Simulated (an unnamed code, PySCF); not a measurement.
Reaction R1 → P1 + P2, each structure at its B3LYP-D3(BJ)/def2-SVP stationary point, reached from a drawn start (curvature not checked).
R1: Cl5H3NNb (SMILES [NH3+][Nb-]([Cl])([Cl])([Cl])([Cl])[Cl]), charge 0, multiplicity 1.
P1, Cl4H2NNb (SMILES [NH2][Nb]([Cl])([Cl])([Cl])[Cl]) (charge 0, multiplicity 1):
```xyz
8

N     -1.3029     0.1423     0.0084
Nb     0.6369    -0.0696    -0.0040
Cl     0.1740    -2.3564    -0.1821
Cl     1.7620    -0.3470     1.9896
Cl     0.6808     2.2632     0.1755
Cl     1.7722    -0.0391    -2.0110
H     -1.9538    -0.6377    -0.0544
H     -1.7693     1.0443     0.0782
```
P2, HCl (SMILES Cl) (charge 0, multiplicity 1, Z-matrix in Å and degrees):
```
Cl
H 1 1.2895
```

| level | reaction energy (eV) |
|---|---|
| HF/def2-QZVPP | 1.124 |
| PBE-D3(BJ)/def2-TZVPP | 1.512 |
| PBE-D4/def2-TZVPP | 1.498 |
| BLYP/def2-TZVPP | 1.149 |
| BLYP-D4/def2-TZVPP | 1.436 |
| r2SCAN/def2-TZVPP | 1.504 |
| PBE0/def2-TZVPP | 1.386 |
| PBE0-D4/def2-TZVPP | 1.507 |
| wB97M-V/def2-TZVPP | 1.473 |
| MP2/def2-SVP | 1.644 |
| SCS-MP2/def2-QZVPP | 1.393 |
| CCSD/def2-TZVPP | 1.332 |
| CCSD(T)/def2-SVP | 1.570 |
| MP2/CBS(def2-TZVPP, def2-QZVPP) + ΔCCSD(T)/def2-TZVPP | 1.439 |

P less R. No zero-point or thermal terms; no spin–orbit coupling.

Frozen-core correlation throughout. CBS: X⁻³ extrapolation of the correlation energy, Hartree–Fock from the larger set.

Run with the unnamed code; PySCF for the D3/D4 terms. Each number belongs to the level named beside it. Elements past Kr take the def2 small-core potentials, without spin–orbit coupling.
